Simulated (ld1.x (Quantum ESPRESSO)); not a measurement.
Results of a calculation; reference values are marked as such.
## Hardness and transferability of assorted potentials

Generated with ld1.x 7.5 (TM, RRKJ, ultrasoft, PAW), atompaw 4.2 or ONCVPSP 4.0.1. The cutoff is in Ry: for ld1.x and atompaw files where the sum of valence levels is converged to 10 mRy in a Bessel basis, for ONCV files where the hardest occupied wave has 1 mHa per electron of residual kinetic energy. The error is the largest all-electron minus pseudo excitation energy over each file’s own four to seven test configurations (ionisations up to +4, promotions, holes and added fractions of an electron), all of which were solved. The labels leave out finer settings (local radius, basis sizes, second energies), which also bear on the numbers. Spin-polarised tests are not counted. The rows are a selection from randomly drawn settings: files with unsolved tests, undetermined cutoffs or missed reference levels are left out.

```tsv
element	potential	cutoff (Ry)	largest error (meV)	bound ghosts
B	PAW, PBE, scalar-relativistic, rc 1.65/4.20/3.80 (spd), local smoothed, core correction yes, reference 2s1.5 2p1.5	6	-41	none
F	TM semilocal, PBE, scalar-relativistic, rc 0.70/1.45/1.40 (spd), local d, core correction no, reference 2s2 2p4	160	+507	none
S	ultrasoft, PBE, scalar-relativistic, rc 1.40/1.60/1.50 (spd), local smoothed, core correction no, reference 3s1.75 3p4.25	21	+32	none
Cl	RRKJ, LDA (PZ), non-relativistic, rc 1.15/1.55 (sp), local s, core correction yes, reference 3s1.75 3p5.25	55	+281	none
Cr	TM semilocal, LDA (PZ), scalar-relativistic, rc 2.80/3.00/1.00 (spd), local p, core correction yes, reference 3d5 4s1 4p0	180	-2996	none
Ta	PAW, PBE, scalar-relativistic, rc 2.80/4.50/3.00 (spd), local smoothed, core correction yes, reference 5d3 6s2 6p0	10	-230	none
At	TM, LDA (PZ), scalar-relativistic, rc 1.50/1.90/1.80 (spd), local s, core correction yes, reference 5d10 6s1.5 6p5.5	70	-137	none
```

Fill in the row for Au: TM, LDA (PZ), fully relativistic, rc 1.85/3.75/2.25 (spd), local s, core correction no, reference 5d10 6s1 6p0.

cutoff 40 Ry, largest error -180 meV, bound ghosts: none.

Fill in the row for Ne: RRKJ, LDA (PZ), non-relativistic, rc 0.65/0.95/0.90 (spd), local d, core correction yes, reference 2s2 2p6.

cutoff 200 Ry, largest error +779 meV, bound ghosts: none.

Fill in the row for Se: TM, PBE, scalar-relativistic, rc 1.25/1.80/1.60 (spd), local smoothed, core correction no, reference 4s1.5 4p4.5.

cutoff 45 Ry, largest error +422 meV, bound ghosts: none.

Timing: 10 timed runs behind this took 0.77 to 2.9 s of wall time each (median 1.2 s), on one thread (processor not recorded).
